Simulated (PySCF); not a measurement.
In(Cl)2(NHMe) (CH₄Cl₂InN), SMILES C[NH][In]([Cl])[Cl].

Geometry: r2SCAN-D4/def2-SVP. The structure was generated by enumeration; whether it is a known compound was not checked. The def2 effective core potentials stand for the cores of In; spin–orbit coupling is left out. Other conformers were not sampled.

Two levels are set side by side: PBE/def2-TZVP (PySCF) and PBE0/def2-TZVP (PySCF). Same geometry, gas phase. Differences are taken from unrounded values.

```tsv
quantity	PBE0
orbital gap (eV)	4.97
highest occupied level (eV)	-7.22
lowest empty level (eV)	-2.25
dipole moment (D)	3.20
mean polarisability (bohr³)	80.6
```

What does PBE give, and how far is it from PBE0? (Estimate from the structure and the level; the computed values follow.)


| quantity | PBE | PBE minus PBE0 |
|---|---|---|
| orbital gap (eV) | 2.82 | -2.15 |
| highest occupied level (eV) | -5.93 | 1.29 |
| lowest empty level (eV) | -3.11 | -0.86 |
| dipole moment (D) | 3.26 | 0.06 |
| mean polarisability (bohr³) | 85.2 | 4.7 |

PBE's occupied levels lie high since its potential decays too fast outside the molecule; exact exchange lowers them and widens the gap. PBE's more diffuse valence density responds more strongly to a field. Differences between two approximate levels are no errors against the true value.

Rough cost on one machine, each run with all the roots and properties that it gave: PBE0 against PBE within a factor of 2.
